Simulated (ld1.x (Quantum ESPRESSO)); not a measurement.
**Logarithmic derivatives: Ta, TM**

```json
{
 "Element": "tantalum (Ta)",
 "Generator": "ld1.x (Quantum ESPRESSO) 7.5",
 "Type": "norm-conserving Troullier–Martins (Kleinman–Bylander form)",
 "Functional": "PBE",
 "Relativity": "scalar-relativistic",
 "Frozen core": "[Xe]",
 "Valence charge": "19",
 "Reference configuration": "4f14 5d4 6s1 6p0",
 "Partial waves": "6s (bound): rc 2.35 bohr; 5d (bound): rc 1.90 bohr; 4f (bound): rc 0.65 bohr; 6p (bound, empty): rc 3.95 bohr",
 "Local potential": "the p channel",
 "Core correction": "Bessel-smoothed model core inside 0.60 bohr"
}
```

The phase is arctan(r·u′/u) with u = r·R(r), unwrapped; energies in Ry, scanned from -4 to 5 Ry. A pole is an energy at which the radial function vanishes at the test radius. The pseudo phase is shifted by a multiple of π to meet the all-electron one at the reference energy, and phase errors are pseudo minus all-electron; the curves can meet again beyond the range given. Levels narrower than the energy grid can be missing from the lists of poles. n/a: not evaluated, since a narrow level or a reset projector energy made the automatic matching unsafe.

| channel | radius (bohr) | reference energy (Ry) | poles, all-electron | poles, pseudo | unbroken range about the reference energy with phases within 0.05 rad | phase error 1 Ry above the reference energy (rad) |
| --- | --- | --- | --- | --- | --- | --- |
| s | 4.28 | -0.36 | -0.03, 2.83 | -0.04, 1.79, 4.26 | below 0.6 | -0.059 |
| p | 4.28 | -0.09 | 0.63, 3.75 | 0.61, 3.01 | n/a | n/a |
| d | 4.28 | -0.19 | -0.10, 1.91 | -0.10, 2.32 | below 0.4 | +0.534 |
| f | 4.28 | -1.69 | 1.62, 4.09 | 2.14 | below 0.4 | +0.002 |

A Bessel basis up to 400 Ry misses an occupied level by 0.72 Ry, so cutoffs and ghosts were not judged.

Phases in the s channel:

```tsv
E (Ry)	all-electron	pseudo
-4.00	1.448	1.448
-3.76	1.444	1.444
-3.52	1.439	1.439
-3.28	1.433	1.433
-3.04	1.427	1.427
-2.80	1.420	1.420
-2.56	1.411	1.411
-2.32	1.401	1.401
-2.08	1.389	1.389
-1.84	1.374	1.373
-1.60	1.353	1.353
-1.36	1.323	1.323
-1.12	1.276	1.275
-0.88	1.183	1.182
-0.64	0.891	0.888
-0.40	-0.801	-0.802
-0.16	-1.473	-1.475
0.08	-1.629	-1.635
0.32	-1.722	-1.736
0.56	-1.818	-1.858
0.80	-1.971	-2.136
1.04	-2.361	-3.420
1.28	-3.536	-4.380
1.52	-4.255	-4.597
1.76	-4.473	-4.702
2.00	-4.571	-4.789
2.24	-4.629	-4.906
2.48	-4.669	-5.227
2.72	-4.700	-6.896
2.96	-4.727	-7.545
3.20	-4.752	-7.689
3.44	-4.778	-7.754
3.68	-4.808	-7.794
3.92	-4.846	-7.822
4.16	-4.903	-7.845
4.40	-5.005	-7.866
4.64	-5.264	-7.886
4.88	-6.301	-7.906
```

Cost: the calculation behind this needed 2.5 s on one thread (processor not recorded).
